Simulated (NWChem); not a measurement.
GaH5S; SMILES of its parts S.[GaH3]

```xyz
7

Ga     0.0000    -0.9262     0.0146
H      1.3748    -1.0786     0.7783
H     -1.3573    -1.0828     0.8080
H     -0.0168    -1.0580    -1.5632
S     -0.0002     1.7515     0.0741
H      0.9828     1.9521    -0.8282
H     -0.9785     1.9545    -0.8328
```
Atoms are numbered in this order, from 1.

Results from NWChem. Pople sets run with spherical d functions. Geometry: optimised at B3LYP/6-31G* (spherical d). LC-ωPBE (HJS hole) with 6-31G*; x = 1 − exp(−ω/0.25 bohr⁻¹) is a scale chosen for this fit.

```
row           x  −ε(HOMO) (eV)
--------  -----  -------------
ω = 0.10  0.330           8.11
ω = 0.25  0.632           9.75
ω = 0.30  0.699          10.13
ω = 0.60  0.909          11.36
ω = 0.80  0.959       withheld
```

Q: Fit a straight line of the last column on the one before it, predict the withheld value, and compare with the run.

A: 
1. Means of the 4 shown rows: x = 0.6425, y = 9.838. Slope Σ(x − x̄)(y − ȳ)/Σ(x − x̄)² = 0.9630/0.1720 = 5.600; intercept 6.240.
2. The shown rows scatter about the line by 0.026 (root mean square); the largest residual is +0.03, at ω = 0.60.
3. At x = 0.959 (ω = 0.80; beyond the shown range) the line gives 11.61.
4. The run gives 11.63, +0.02 from the line, 0.8 times the scatter.
